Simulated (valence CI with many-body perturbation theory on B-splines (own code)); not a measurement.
## Mc³³⁺: M1 decay

Level of theory: configuration interaction combined with many-body perturbation theory (CI+MBPT): four valence electrons over a frozen Dirac-Fock core [Xe] 4f14 5d10, a basis of 7 s, 7 p, 7 d, 7 f, 4 g, 2 h functions for each j, with the one-electron correlation potential Σ1, the two-electron term Σ2, the three-electron term Σ3, Breit, model QED; selected CI, second order for the rest, scaled by the run's own slope (own B-spline code, finite nucleus).

The last digits are not significant, and no measured levels were compared; by estimate large intervals hold to a few tenths of a per cent, small ones and those within an open d or f shell to about a per cent. The start configuration was taken from a lighter ion of the sequence.

Lines 51 to 100 of 120 in falling wavelength, among levels below 446670 cm⁻¹, chosen from the decays that carry over 1 % of a level's rate. Wavelengths and rates use the calculated energies. S is in atomic units (e²a₀⁴ for E2 and M2, e²a₀⁶ for E3), for M1 in squared Bohr magnetons. Weak lines are less certain than strong ones. Lines between different terms over intervals too small for the method are left out, as are lines whose strength nearly cancels.

Levels are named by their leading jj configuration (3d3/2^4 stands for four electrons in 3d with j = 3/2), which in mixed levels can hold well under half, so a name can repeat and another be missing. Letters in brackets count levels of one name in rising energy.

```tsv
λ vac (nm)	Upper	Lower	Type	A (s⁻¹)	S (a.u.)
139.0	(5f5/2^3 5f7/2) J=5 [c]	(5f5/2^3 5f7/2) J=4 [a]	M1	2.92e+02	3.19e-01
138.2	(5f5/2^3 5f7/2) J=2 [a]	(5f5/2^4) J=2	M1	5.16e+03	2.53e+00
138.1	(5f5/2^2 5f7/2^2) J=4 [b]	(5f5/2^3 5f7/2) J=5 [b]	M1	8.75e+02	7.69e-01
137.7	(5f5/2^3 5f7/2) J=3 [c]	(5f5/2^3 5f7/2) J=4 [a]	M1	3.27e+01	2.22e-02
137.6	(5f5/2^2 5f7/2^2) J=4 [a]	(5f5/2^3 5f7/2) J=3 [b]	M1	3.36e+02	2.92e-01
137.4	(5f5/2^2 5f7/2^2) J=7 [a]	(5f5/2^3 5f7/2) J=6 [a]	M1	7.51e+03	1.08e+01
136.1	(5f5/2^3 5f7/2) J=4 [c]	(5f5/2^3 5f7/2) J=5 [a]	M1	3.20e+01	2.69e-02
134.6	(5f5/2^2 5f7/2^2) J=8 [a]	(5f5/2^3 5f7/2) J=7	M1	3.42e+03	5.26e+00
133.7	(5f5/2^3 5f7/2) J=3 [b]	(5f5/2^4) J=2	M1	1.16e+04	7.16e+00
132.7	(5f5/2^2 5f7/2^2) J=1 [a]	(5f5/2^3 5f7/2) J=2 [b]	M1	6.06e+03	1.57e+00
131.6	(5f5/2^2 5f7/2^2) J=2 [a]	(5f5/2^3 5f7/2) J=3 [b]	M1	4.20e+03	1.78e+00
131.6	(5f5/2^2 5f7/2^2) J=4 [a]	(5f5/2^3 5f7/2) J=3 [a]	M1	5.32e+03	4.04e+00
130.7	(5f5/2^2 5f7/2^2) J=5 [b]	(5f5/2^3 5f7/2) J=5 [b]	M1	4.26e+03	3.88e+00
129.9	(5f5/2^2 5f7/2^2) J=2 [b]	(5f5/2^3 5f7/2) J=2 [b]	M1	9.03e+03	3.67e+00
129.2	(5f5/2^3 5f7/2) J=6 [b]	(5f5/2^3 5f7/2) J=5 [a]	M1	1.21e+03	1.26e+00
128.7	(5f5/2^2 5f7/2^2) J=3 [a]	(5f5/2^3 5f7/2) J=3 [b]	M1	4.47e+02	2.47e-01
128.2	(5f5/2^2 5f7/2^2) J=6 [b]	(5f5/2^3 5f7/2) J=5 [b]	M1	3.22e+03	3.27e+00
126.1	(5f5/2^2 5f7/2^2) J=2 [a]	(5f5/2^3 5f7/2) J=3 [a]	M1	3.11e+03	1.16e+00
124.7	(5f5/2^2 5f7/2^2) J=3 [a]	(5f5/2^3 5f7/2) J=2 [a]	M1	9.93e+03	5.00e+00
123.8	(5f5/2^2 5f7/2^2) J=4 [c]	(5f5/2^3 5f7/2) J=5 [b]	M1	2.54e+02	1.61e-01
123.5	(5f5/2^2 5f7/2^2) J=3 [a]	(5f5/2^3 5f7/2) J=3 [a]	M1	5.35e+03	2.61e+00
122.6	(5f5/2^2 5f7/2^2) J=5 [a]	(5f5/2^3 5f7/2) J=6 [a]	M1	5.44e+02	4.09e-01
122.6	(5f5/2^3 5f7/2) J=2 [b]	(5f5/2^4) J=2	M1	1.97e+03	6.73e-01
122.3	(5f5/2^3 5f7/2) J=4 [a]	(5f5/2^4) J=4	M1	9.55e+03	5.84e+00
121.0	(5f5/2^2 5f7/2^2) J=6 [a]	(5f5/2^3 5f7/2) J=5 [a]	M1	2.00e+04	1.70e+01
119.5	(5f5/2^2 5f7/2^2) J=2 [b]	(5f5/2^3 5f7/2) J=3 [b]	M1	1.51e+03	4.76e-01
117.6	(5f5/2^3 5f7/2) J=5 [c]	(5f5/2^3 5f7/2) J=5 [a]	M1	1.90e+02	1.26e-01
116.9	(5f5/2^2 5f7/2^2) J=2 [c]	(5f5/2^3 5f7/2) J=2 [b]	M1	1.41e+03	4.18e-01
116.0	(5f5/2^2 5f7/2^2) J=2 [b]	(5f5/2^3 5f7/2) J=2 [a]	M1	4.56e+03	1.32e+00
115.7	(5f5/2^2 5f7/2^2) J=9	(5f5/2^3 5f7/2) J=8	M1	8.22e+03	8.96e+00
115.4	(5f5/2^2 5f7/2^2) J=2 [a]	(5f5/2^3 5f7/2) J=1 [a]	M1	1.21e+04	3.43e+00
114.6	(5f5/2^2 5f7/2^2) J=4 [a]	(5f5/2^3 5f7/2) J=4 [a]	M1	1.35e+04	6.77e+00
113.6	(5f5/2^2 5f7/2^2) J=4 [b]	(5f5/2^3 5f7/2) J=3 [b]	M1	4.67e+03	2.28e+00
111.9	(5f5/2^2 5f7/2^2) J=5 [a]	(5f5/2^3 5f7/2) J=4 [a]	M1	1.09e+04	6.24e+00
110.6	(5f5/2^2 5f7/2^2) J=3 [b]	(5f5/2^3 5f7/2) J=2 [b]	M1	1.50e+03	5.26e-01
109.5	(5f5/2^2 5f7/2^2) J=4 [b]	(5f5/2^3 5f7/2) J=3 [a]	M1	2.96e+03	1.30e+00
109.5	(5f5/2^2 5f7/2^2) J=8 [b]	(5f5/2^3 5f7/2) J=7	M1	4.11e+03	3.40e+00
108.4	(5f5/2^2 5f7/2^2) J=3 [a]	(5f5/2^3 5f7/2) J=4 [a]	M1	6.66e+02	2.20e-01
108.4	(5f5/2^2 5f7/2^2) J=2 [c]	(5f5/2^3 5f7/2) J=3 [b]	M1	3.26e+03	7.70e-01
107.8	(5f5/2^2 5f7/2^2) J=1 [a]	(5f5/2^3 5f7/2) J=1 [a]	M1	6.57e+03	9.14e-01
107.5	(5f5/2^3 5f7/2) J=3 [a]	(5f5/2^4) J=4	M1	3.39e+03	1.10e+00
105.5	(5f5/2^2 5f7/2^2) J=2 [c]	(5f5/2^3 5f7/2) J=2 [a]	M1	5.38e+03	1.17e+00
104.6	(5f5/2^2 5f7/2^2) J=2 [c]	(5f5/2^3 5f7/2) J=3 [a]	M1	5.54e+03	1.18e+00
104.2	(5f5/2^2 5f7/2^2) J=6 [b]	(5f5/2^3 5f7/2) J=7	M1	1.84e+02	1.00e-01
103.8	(5f5/2^3 5f7/2) J=3 [b]	(5f5/2^4) J=4	M1	6.57e+02	1.91e-01
103.7	(5f5/2^2 5f7/2^2) J=4 [c]	(5f5/2^3 5f7/2) J=3 [b]	M1	1.24e+04	4.61e+00
102.9	(5f5/2^2 5f7/2^2) J=3 [b]	(5f5/2^3 5f7/2) J=3 [b]	M1	1.36e+03	3.84e-01
101.2	(5f5/2^2 5f7/2^2) J=5 [b]	(5f5/2^3 5f7/2) J=6 [a]	M1	3.32e+03	1.40e+00
100.3	(5f5/2^2 5f7/2^2) J=3 [b]	(5f5/2^3 5f7/2) J=2 [a]	M1	1.61e+03	4.22e-01
100.3	(5f5/2^2 5f7/2^2) J=4 [c]	(5f5/2^3 5f7/2) J=3 [a]	M1	8.72e+02	2.93e-01
```

Time and hardware: the run behind this took 3 min (wall time) on one thread of Intel Xeon at 2.3 GHz. The host was shared with other jobs, which can slow a run.
